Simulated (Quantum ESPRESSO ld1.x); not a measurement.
The run below uses ld1.x (Quantum ESPRESSO 7.5).

```
 &input
    atom='Am',
    iswitch=1,
    rel=1,
    lsd=1,
    dft='SLA-VWN',
    config='[Ne] 3s1',
    verbosity='high',
    prefix='ld1',
    max_out_wfc=37,
    file_charge='ld1.rho',
 /
```

Command: `OMP_NUM_THREADS=1 ld1.x < ld1.in > ld1.out`

It prints, in part:

```
     Program LD1 v.7.5 starts

     --------------------------- All-electron run ----------------------------

     scalar relativistic calculation

     atomic number is 95.00
     dft =SLA-VWN   lsd =1 sic =0 latt =0  beta=0.20 tr2=1.0E-14
     Exchange-correlation= SLA-VWN
                           (   1   2   0   0   0   0   0)
     mesh =2145 r(mesh) =  99.29777 a.u. xmin = -8.00 dx = 0.00800
     1 Ry =  13.60569312 eV, c = 137.03599908

     n l     nl                  e(Ry)          e(Ha)          e(eV)
     1 0     1S 1( 1.00)   -9873.258702039   -4936.629351020-134332.5280239
     2 0     2S 1( 1.00)   -2357.323290319   -1178.661645160 -32073.0172798
     2 1     2P 1( 3.00)   -2046.281971325   -1023.140985663 -27841.0845450
     3 0     3S 1( 1.00)    -968.328246497    -484.164123248 -13174.7769642
     1 0     1S 2( 1.00)   -9872.669213687   -4936.334606844-134324.5076263
     2 0     2S 2( 1.00)   -2356.779619509   -1178.389809755 -32065.6202616
     2 1     2P 2( 3.00)   -2045.767192084   -1022.883596042 -27834.0806166
     3 0     3S 2( 0.00)    -965.226995347    -482.613497674 -13132.5822927

     final scf error:  3.5E-15 reached in  12 iterations

     Etot =  -39992.638010 Ry,  -19996.319005 Ha, -544127.559938 eV
     Total magnetization:    1.00 Bohr mag.

     Ekin =   50898.259091 Ry,   25449.129546 Ha,  692506.093688 eV
     Encl =  -92934.153267 Ry,  -46467.076633 Ha,-1264433.569995 eV
     Eh   =    2409.253426 Ry,    1204.626713 Ha,   32779.562774 eV
     Exc  =    -365.997260 Ry,    -182.998630 Ha,   -4979.646406 eV
```

Run on one thread of a shared host, so times are rough (Intel(R) Xeon(R) Processor @ 2.60GHz): 0.62 s of CPU time, 0.7 s wall, 12 iterations on 2145 mesh points.
